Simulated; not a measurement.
Values are calculated unless marked as measured or tabulated.
Species: Kr2+. Configuration: [Ar] 3d10 4s1 4p4 4f1 (not the ground configuration).

Code: a radial shooting solver on a logarithmic mesh with Libxc functionals. Model: scalar-relativistic Kohn-Sham, PBE, spin-polarised, spherical densities, finite nucleus; open shells are filled with parallel spins first; Fermi nuclear charge, rms radius 4.1884 fm.

Energy parts (eV):
| part | energy |
|---|---|
| total | -75845.073 |
| kinetic | 77581.971 |
| electron-nucleus | -181785.544 |
| Hartree | 30954.328 |
| exchange-correlation | -2595.828 |

Orbitals (lengths in bohr, moments of r in powers of bohr; <r^-3> diverges for s and p1/2):
| orbital | occ. | eigenvalue (eV) | <r^-3> |
|---|---|---|---|
| 1s up | 1 | -14195.37 | - |
| 1s down | 1 | -14195.05 | - |
| 2s up | 1 | -1900.816 | - |
| 2s down | 1 | -1900.621 | - |
| 2p up | 3 | -1684.937 | 1495 |
| 2p down | 3 | -1684.661 | 1495 |
| 3s up | 1 | -300.0222 | - |
| 3s down | 1 | -299.5836 | - |
| 3p up | 3 | -231.2464 | 222.2 |
| 3p down | 3 | -230.7569 | 222.4 |
| 3d up | 5 | -117.4115 | 27.00 |
| 3d down | 5 | -116.8105 | 27.15 |
| 4s up | 1 | -55.4993 | - |
| 4s down | 0 | -51.7579 | - |
| 4p up | 3 | -39.6018 | 25.57 |
| 4p down | 1 | -35.9367 | 25.22 |
| 4d up | 0 | -18.1184 | 1.861 |
| 4d down | 0 | -15.4308 | 1.551 |
| 4f up | 1 | -6.5694 | 0.02218 |
| 5s up | 0 | -16.2726 | - |
| 5s down | 0 | -14.8478 | - |
| 5p up | 0 | -12.5214 | 4.375 |

The highest occupied level is 4f up at -6.569 eV. The configuration is held as typed, so some empty levels lie below it. The electron density at the nucleus is 5.011e+04 e/bohr^3 (large components only). The density falls to 0.001 e/bohr^3 at r = 4.16 bohr. The spin density at the nucleus is 51.73 e/bohr^3 (1s -0.10, 2s 0.23, 3s 0.00, 4s 51.60). Summed over all electrons, <r^2> = 52.66 bohr^2, which gives a Langevin (diamagnetic) susceptibility term of -41.7 x 10^-6 cm^3/mol.

The run behind this took 0.18 s of wall time on one thread (processor not recorded).
